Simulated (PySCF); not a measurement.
How methods differ on the ionisation energy of Po(43+)

Po(43+) [Kr] 4d5 [4d3/2^4 4d5/2^1, M_J = 5/2] → Po(44+) [Kr] 4d4 [4d3/2^4, M_J = 0], as a difference of total energies. Calculation: PySCF 2.14, in an uncontracted even-tempered set (16 s from 5.5 bohr⁻², ratio 2.8; 14 p from 7.2 bohr⁻², ratio 2.8; 9 d from 7.2 bohr⁻², ratio 2.8; 3 f from 29 bohr⁻², ratio 3); the two-component X2C-1e Hamiltonian. Correlated levels: [Ar] 3d10 frozen; the 90 highest virtual spinors dropped. "Screened" scales the spin-orbit matrix elements by Boettger's factors to mimic the two-electron term; Breit and QED terms are absent.

```
                    method  ionisation energy (eV)
           GHF (spin-free)                  2203.8
          GMP2 (spin-free)                  2203.7
 GHF (screened spin-orbit)                  2177.7
GMP2 (screened spin-orbit)                  2177.5
```

Breit and QED terms and the two-electron picture change are absent.

The spin-free rows relax to the high-spin LS determinant and lack the spin-orbit shift.

The labels give the starting determinants; with spin-orbit coupling the two ends relaxed to ⟨J²⟩ = 8.75, ⟨L²⟩ = 6.54, ⟨S²⟩ = 2.86 and ⟨J²⟩ = 0.00, ⟨L²⟩ = 2.55, ⟨S²⟩ = 2.55.

For comparison: 2177 ± 4 eV (theoretical estimate listed by NIST; NIST Atomic Spectra Database, ionization energies).
